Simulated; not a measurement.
Es2+, configuration [Rn] 5f11 (the NIST ground configuration).

All-electron calculation, Dirac Kohn-Sham, LDA (Slater exchange, Perdew-Wang correlation), spin-unpolarised, spherical densities, point nucleus; open shells fill j = l - 1/2 first. Program: a radial shooting solver on a logarithmic mesh with Libxc functionals.

Energy parts (eV):
| part | energy |
|---|---|
| total | -924908.90 |
| kinetic | 1189921.48 |
| electron-nucleus | -2440250.39 |
| Hartree | 339938.32 |
| exchange-correlation | -14518.31 |

Orbitals (lengths in bohr, moments of r in powers of bohr; <r^-3> diverges for s and p1/2; r(max) is where P^2 peaks):
orbital,occ.,eigenvalue (eV),<r^-3>,<1/r>,r(max),<r^2>
1s1/2,2,-138885.7,-,141.8,0.007039,0.0002106
2s1/2,2,-26699.56,-,36.45,0.04318,0.003066
2p1/2,2,-25797.09,-,36.27,0.03012,0.002077
2p3/2,4,-20245.16,46250,24.82,0.04003,0.003235
3s1/2,2,-6902.144,-,13.11,0.1225,0.01993
3p1/2,2,-6493.673,-,12.98,0.1129,0.01777
3p3/2,4,-5189.809,11850,9.936,0.1324,0.02381
3d3/2,4,-4565.351,2126,9.843,0.1011,0.01769
3d5/2,6,-4313.164,1562,9.282,0.1062,0.01927
4s1/2,2,-1839.766,-,5.619,0.2717,0.09105
4p1/2,2,-1652.351,-,5.499,0.2670,0.09001
4p3/2,4,-1299.759,3255,4.451,0.3041,0.1160
4d3/2,4,-1008.663,557.4,4.281,0.2907,0.1132
4d5/2,6,-945.8277,397.1,4.082,0.3010,0.1211
4f5/2,6,-561.8484,102.5,3.843,0.2513,0.1101
4f7/2,8,-544.5056,94.92,3.768,0.2557,0.1138
5s1/2,2,-431.7871,-,2.549,0.5534,0.3733
5p1/2,2,-355.0835,-,2.433,0.5653,0.3990
5p3/2,4,-264.0500,834.8,2.030,0.6397,0.5158
5d3/2,4,-153.1742,121.9,1.810,0.6784,0.6273
5d5/2,6,-139.7233,85.10,1.730,0.7019,0.6760
5f5/2,6,-19.9505,11.22,1.194,0.8414,1.576
5f7/2,5,-18.1585,9.972,1.153,0.8597,1.710
6s1/2,2,-72.6426,-,1.055,1.164,1.829
6p1/2,2,-50.0776,-,0.9322,1.264,2.295
6p3/2,4,-36.1531,117.8,0.7575,1.484,3.263

The highest occupied level is 5f7/2 at -18.159 eV. For comparison, the ionisation energy in NIST's Atomic Spectra Database is 22.7 eV (semi-empirical). In exact Kohn-Sham theory the highest level is minus the ionisation energy, but local and semilocal functionals leave it too shallow, through self-interaction and a potential that decays too fast; potentials with the right tail come closer. The density falls to 0.001 e/bohr^3 at r = 3.56 bohr. Summed over all electrons, <r^2> = 53.43 bohr^2, which gives a Langevin (diamagnetic) susceptibility term of -42.3 x 10^-6 cm^3/mol.

Beside tabulated values, note that spin-unpolarised runs miss the spin-polarisation part of the exchange energy of open shells.

Cost: the calculation behind this took 0.18 s on one thread (processor not recorded).
